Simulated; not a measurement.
A set of 12 reactions (isomerisation), with CCSD(T)/CBS values in kJ/mol:

```
                                      reaction      ΔE
              `[SiH3]C1CB1Cl` → `Cl[SiH]1CBC1`  -138.5
       `CC#[N+][GaH3-]` → `[CH2]1N[CH2][GaH]1`    90.4
`[SiH3][GeH]1[CH2][S]1` → `C1[SiH2][GeH2][S]1`   -46.9
           `N[SiH2]O[SiH3]` → `O[SiH2]N[SiH3]`    49.6
      `BC([SiH3])B[SiH3]` → `B[SiH](B)[SiH2]C`    58.1
             `C[SiH2]C1C=N1` → `NC1=C[SiH2]C1`  -122.4
                       `CB(Cl)CN` → `CNB(C)Cl`  -134.3
          `C[C@@H]1CCCC[C@@H]1C` → `C=CCCCCCC`    97.5
                            `FC#CS` → `FC=C=S`   -85.4
                 `BC(C)B[SiH3]` → `CCBB[SiH3]`    14.8
                 `CC(C)(F)C=S` → `C=CC(C)(F)S`     6.7
                      `BC(=O)CO` → `OC1(O)BC1`    78.1
```

Gas-phase electronic energies from the program, PBE0-D4/def2-TZVP geometries. CCSD(T)/CBS adds triple-zeta CCSD(T) − MP2 to the extrapolated MP2 energy (def2 sets, frozen cores). DFT in def2-TZVPP. B3LYP here is the variant with VWN-RPA as its local correlation; programs differ in this. For Ga, Ge outer-core shells are correlated without core-valence functions, which leaves a few kJ/mol of doubt a bond. Scalar relativity is left out up to krypton. Each species was taken in one conformer, which may not be the lowest. Close contacts that the SMILES don't draw, and that count in the energies: Ga···N 2.41 Å in `[CH2]1N[CH2][GaH]1`; O···B 1.73 Å in `BC(=O)CO`.

Question: Give the mean, mean absolute and largest difference (level minus CCSD(T)/CBS, kJ/mol) for: PBE-D4, B2PLYP, PBE, r2SCAN, PBE0, B3LYP, HF/def2-TZVPP, MP2/def2-TZVPP, SCS-MP2/def2-TZVPP, HF/def2-QZVPP, MP2/def2-QZVPP, SCS-MP2/def2-QZVPP, HF/CBS(def2), CCSD/CBS(def2). (Estimate.)

Answer: the program gave:
```
             level  mean  mean absolute  largest
            PBE-D4  -5.0            6.9    -17.7
            B2PLYP   0.9            6.2     19.4
               PBE  -5.6            7.7    -17.2
            r2SCAN  -3.3            4.2    -12.7
              PBE0  -5.8            6.9    -21.3
             B3LYP  -2.2            9.2    -31.2
     HF/def2-TZVPP   3.3           14.2     58.9
    MP2/def2-TZVPP   4.6            5.2     13.9
SCS-MP2/def2-TZVPP   6.3            7.0     24.8
     HF/def2-QZVPP   3.4           14.2     58.8
    MP2/def2-QZVPP   3.0            4.7     13.0
SCS-MP2/def2-QZVPP   4.7            5.3     17.3
      HF/CBS(def2)   3.4           14.2     58.7
    CCSD/CBS(def2)  -0.3            2.1      6.0
```

The largest T1 diagnostic in the set is 0.016, for `FC=C=S` (customary mark 0.02).

CCSD(T)/CBS is a level of theory with its own doubt, and the functionals carry their triple-zeta basis error, so these figures describe this set and don't rank the functionals.

Wall-clock times of runs on species here (5 to 24 atoms): PBE-D4/def2-TZVPP single point (24 runs), 0.95 to 6.5 s each on 2 to 4 threads, plus one NVIDIA H100 GPU for 4 of the runs; MP2/def2-QZVPP single point (24 runs), 3.1 to 57 s each on 2 to 4 threads, plus one NVIDIA H100 GPU for 4 of the runs; PBE0-D4/def2-TZVP relaxation (24 runs), 10 to 68 s each on 2 to 4 threads, plus one NVIDIA H100 GPU for 4 of the runs; PBE0-D4/def2-TZVP vibrational analysis (9 runs), 33 s to 4.9 min each on 2 to 4 threads. They ran on various AMD EPYC and Arm Neoverse processors (where recorded). Some hosts and some GPUs were shared, so the times are rough. The program was a development build.
